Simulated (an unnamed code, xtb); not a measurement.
One start, two levels: [disilazane]+ (intended: bonds 1 H–N, 6 H–Si, 2 N–Si), torsions set: Si1-N2-Si3-H8 = 60 deg, H4-Si1-N2-Si3 = 60 deg.

```xyz
10

Si    -0.0426     1.5701     0.0753
N     -0.4244    -0.0804     0.4310
Si     0.2861    -1.5358    -0.1800
H     -0.2593     1.7211    -1.3638
H     -0.9501     2.3973     0.8659
H      1.3488     1.9003     0.4095
H     -1.3448    -0.2097     0.8194
H      1.7195    -1.6226     0.1270
H      0.0882    -1.4899    -1.6291
H     -0.4213    -2.6502     0.4448
```
Charge +1, spin multiplicity 2.

With GFN2-xTB in xtb the first stationary point (minimum) lies 0.216 eV below the start; the intended bonds are there; point group C2v.

Q: What does PBE0/def2-TZVP, unrestricted as run in the unnamed code give from the same start?

A: The same connectivity: the first stationary point (probably a shallow saddle point (49i cm⁻¹; another run reaches a lower structure with the same bonds); C2v, probably held by the symmetry of the start) lies 0.361 eV below the start; after following the imaginary mode down by a further 0.002 eV, the intended bonds are there; point group C2.
Bond lengths (Å): Si1–N2 1.815, Si1–H4 1.488, Si1–H5 1.477, Si1–H6 1.473, N2–Si3 1.815, N2–H7 1.023, Si3–H8 1.473, Si3–H9 1.477, Si3–H10 1.488; angles (°): N2–Si1–H4 100.5, N2–Si1–H5 105.1, N2–Si1–H6 105.3, H4–Si1–H5 113.1, H4–Si1–H6 114.1, H5–Si1–H6 116.6, Si1–N2–Si3 129.6, Si1–N2–H7 115.2, Si3–N2–H7 115.2, N2–Si3–H8 105.3, N2–Si3–H9 105.1, N2–Si3–H10 100.5, H8–Si3–H9 116.6, H8–Si3–H10 114.1 (the first ones only). GFN2-xTB: This xTB method has no spin polarisation; the multiplicity only sets the occupations.
PBE0: <S²> = 0.76. Bonds are judged by distance (1.2 times the sum of covalent radii, 1.32 for bridging hydrogen, 1.5 where pieces are held stiffly; atoms across a flat four-ring of two O, N, S or halogen bridges, and doubly bridged s-block atoms, are not joined).
